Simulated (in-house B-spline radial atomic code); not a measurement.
HSE06 excitations of the bohrium ion Bh⁷⁺

Method: HSE06. Computed with a B-spline radial code for spherical atoms: linear response of the closed shell [Rn] 5f14 with the functional's adiabatic kernel; scalar-relativistic (spin-free one-electron X2C), finite nucleus, no spin-orbit coupling, no double excitations, S, P, D and F terms only; shells from n = 4 respond. Only terms of natural parity with L up to 3 were computed.

Spin-orbit coupling is strong here, so these LS terms don't match observed levels.

Command:
```bash
python run_td.py task.json out
```
Settings (radii: box in bohr, nucleus in fm):
```
Z                        107
electrons                100
configuration            [Rn] 5f14
hamiltonian              x2c
method                   hse06
box_radius               12.81
rms_radius               5.97332
intervals                68
```

Cost of the run: 4.9 s on 1 thread of Intel(R) Xeon(R) 6975P-C (Granite Rapids), with other jobs on the host.

The lowest states, in the order of their Tamm-Dancoff energies; the method's threshold (minus the highest occupied level) is 125.33 eV. Labels give the largest channel, * marks a mixed state, and oscillator strengths are full-response dipole values. Semilocal kernels can invert the small singlet-triplet splittings of Rydberg terms. Energies in eV:

```json
{"state": "5f → 6d 3P", "full response": "41.49", "Tamm-Dancoff": "41.57", "oscillator strength": "-"}
{"state": "5f → 6d 3F", "full response": "42.41", "Tamm-Dancoff": "42.45", "oscillator strength": "-"}
{"state": "5f → 6d 1F", "full response": "43.32", "Tamm-Dancoff": "43.33", "oscillator strength": "-"}
{"state": "5f → 6d 1P", "full response": "?", "Tamm-Dancoff": "?", "oscillator strength": "?"}
{"state": "6p → 6d 3P", "full response": "?", "Tamm-Dancoff": "?", "oscillator strength": "-"}
{"state": "6p → 6d 3F", "full response": "46.95", "Tamm-Dancoff": "47.02", "oscillator strength": "-"}
{"state": "6p → 6d 1F", "full response": "48.93", "Tamm-Dancoff": "48.97", "oscillator strength": "-"}
{"state": "5f → 7s 3F", "full response": "50.10", "Tamm-Dancoff": "50.11", "oscillator strength": "-"}
{"state": "5f → 7s 1F", "full response": "50.39", "Tamm-Dancoff": "50.40", "oscillator strength": "-"}
```

Task: Where does 5f → 6d 1P lie?

Result: At 44.20 eV in full response, 44.35 eV in Tamm-Dancoff, oscillator strength 0.0963.

Task: Where does 6p → 6d 3P lie?

Result: At 46.44 eV in full response, 46.50 eV in Tamm-Dancoff.

Task: How large is the singlet-triplet splitting of 5f → 6d (F terms) in Tamm-Dancoff?

Result: 0.879 eV, from the unrounded values.

Task: What polarisabilities and dispersion coefficient does the method give?

Result: Dipole 2.464 bohr³, quadrupole 2.866 bohr⁵, C6 12.75 hartree·bohr⁶ for two such species.
